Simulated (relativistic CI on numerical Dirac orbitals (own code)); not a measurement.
## Radial parameters of Db97+

Computed by Dirac-Coulomb-Breit CI, orbitals from a KLI potential per configuration, QED by a radiative potential, unscaled Slater integrals (own radial code, finite nucleus).

Slater integrals F^k, G^k are unscaled and averaged over j, outside the closed core 1s2; ζ comes from projecting the Hamiltonian with its Breit term on Σ l·s of the shell.

- 2s²2p⁴: F^2(2p,2p) = 2.0961e+06, ζ(2p) = 4.1957e+07 cm⁻¹; <r>(2p) = 0.04282, <r^2>(2p) = 0.002296 (bohr units).
- 2s2p⁵: G^1(2s,2p) = 2.4034e+06, ζ(2p) = 4.1948e+07 cm⁻¹; <r>(2s) = 0.04461, <r^2>(2s) = 0.002429, <r>(2p) = 0.04284, <r^2>(2p) = 0.002299 (bohr units).
- 2s²2p³3s: F^2(2p,2p) = 2.1042e+06, ζ(2p) = 4.2292e+07, G^1(2p,3s) = 253470 cm⁻¹; <r>(2p) = 0.04266, <r^2>(2p) = 0.002279, <r>(3s) = 0.1094, <r^2>(3s) = 0.01384 (bohr units).

Averages of the first 10 configurations, taken without configuration mixing, which lowers the lowest level and can move excited configurations by several eV; other configurations of the list can lie among them:

```tsv
Configuration	Parity	States	Average energy above the lowest level (eV)
2s²2p⁴	even	15	5208.5
2s2p⁵	odd	12	11157.1
2p⁶	even	1	17208.4
2s²2p³3s	odd	40	24708.7
2s²2p³3p	even	120	26436.8
2s²2p³3d	odd	200	27658.4
2p⁵3s	odd	12	36633.6
2p⁵3p	even	36	38336.7
2s2p⁴3s	even	60	30619.6
2p⁵3d	odd	60	39561.0
```

Timing: the run behind this took 1.1 s on one thread (processor not recorded).
